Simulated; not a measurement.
The zinc ion Zn4+, 26 electrons, occupied as [Ne] 3s2 3p5 3d8 4f1 (not the ground configuration). Calculated with a radial shooting solver on a logarithmic mesh with Libxc functionals: Dirac Kohn-Sham, PBE, spin-unpolarised, spherical densities, point nucleus; open shells are shared between the two j in proportion to 2j + 1.

Unscreened Slater integrals over Kohn-Sham orbitals (cm^-1). Large and small components are both included.

integral          value
F0(4f7/2,4f7/2)   57733
F2(4f7/2,4f7/2)   31484
F4(4f7/2,4f7/2)   20830
F6(4f7/2,4f7/2)   15345
F0(4f7/2,4f5/2)   57736
F2(4f7/2,4f5/2)   31485
F4(4f7/2,4f5/2)   20830
G2(4f7/2,4f5/2)   31482
G4(4f7/2,4f5/2)   20829
G6(4f7/2,4f5/2)   15344
F0(4f7/2,3d5/2)   73003
F2(4f7/2,3d5/2)  8108.6
F4(4f7/2,3d5/2)  2598.4
G1(4f7/2,3d5/2)  2994.4
G3(4f7/2,3d5/2)  1704.9
G5(4f7/2,3d5/2)  1164.8
F0(4f7/2,3d3/2)   73006
F2(4f7/2,3d3/2)  8048.5
G3(4f7/2,3d3/2)  1680.6
G5(4f7/2,3d3/2)  1148.1
F0(4f5/2,4f5/2)   57739
F2(4f5/2,4f5/2)   31486
F4(4f5/2,4f5/2)   20830
F0(4f5/2,3d5/2)   73012
F2(4f5/2,3d5/2)  8112.4
F4(4f5/2,3d5/2)  2600.4
G1(4f5/2,3d5/2)  2995.4
G3(4f5/2,3d5/2)  1705.5
G5(4f5/2,3d5/2)  1165.1
F0(4f5/2,3d3/2)   73015
F2(4f5/2,3d3/2)  8052.3
G1(4f5/2,3d3/2)  2955.4
G3(4f5/2,3d3/2)  1682.4
F0(3d5/2,3d5/2)  273210
F2(3d5/2,3d5/2)  130400
F4(3d5/2,3d5/2)   81945
F0(3d5/2,3d3/2)  273820
F2(3d5/2,3d3/2)  130660
G2(3d5/2,3d3/2)  130480
G4(3d5/2,3d3/2)   81998
F0(3d3/2,3d3/2)  274440
F2(3d3/2,3d3/2)  130920

Timing: the calculation behind this took 0.1 s of wall time on one thread (processor not recorded).
